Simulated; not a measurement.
`CC(C)(C)Br` and `CC(C)(C)N` differ in one atom or group.

PBE0-D4/def2-TZVP geometries, multiplicity 1. Each molecule was computed in one conformer, which needn't be the lowest.

Scalar relativity is left out up to krypton. Spin–orbit coupling is left out; it splits and shifts lone-pair levels of the heavy atoms by tenths of an eV.

```tsv
property	`CC(C)(C)Br`
HOMO energy (B3LYP/def2-TZVPP) / eV	-7.46
size of the dipole moment (B3LYP/def2-TZVPP) / D	2.35
zero-point energy (PBE0-D4/def2-TZVP) / kJ/mol	320.0
HOMO–LUMO gap (PBE/def2-TZVPP) / eV	5.41
LUMO energy (ωB97M-V/def2-TZVPP) / eV	2.06
HOMO energy (ωB97M-V/def2-TZVPP) / eV	-9.99
```

Question: Give the same properties after the change, and the shifts. (An estimate is asked.)

Answer: the program gave:
| property | `CC(C)(C)N` | shift |
| --- | --- | --- |
| HOMO energy (B3LYP/def2-TZVPP) / eV | -6.61 | 0.85 |
| size of the dipole moment (B3LYP/def2-TZVPP) / D | 1.16 | -1.19 |
| zero-point energy (PBE0-D4/def2-TZVP) / kJ/mol | 390.0 | 70.0 |
| HOMO–LUMO gap (PBE/def2-TZVPP) / eV | 5.41 | 0.00 |
| LUMO energy (ωB97M-V/def2-TZVPP) / eV | 2.26 | 0.20 |
| HOMO energy (ωB97M-V/def2-TZVPP) / eV | -9.26 | 0.73 |

The zero-point energy changes by 70.0 kJ/mol with +6 modes. Dipoles are sizes alone; their direction can turn.

B3LYP here is the variant with VWN-RPA as its local correlation; programs differ in this.

Positive LUMOs are unbound, so they and the gaps depend on the basis.

Wall-clock times of runs on species here (14 to 16 atoms): PBE0-D4/def2-TZVPP single point (2 runs), 4.6 to 6.5 s each on 2 to 4 threads, plus one NVIDIA H100 GPU for one of the runs; PBE0-D4/def2-TZVP vibrational analysis (2 runs), 3.6 to 5.1 min each on 2 to 4 threads, plus one NVIDIA H100 GPU for one of the runs. The processor was AMD EPYC 7R13 (where recorded). Some hosts and some GPUs were shared with other jobs. The program was a development build.
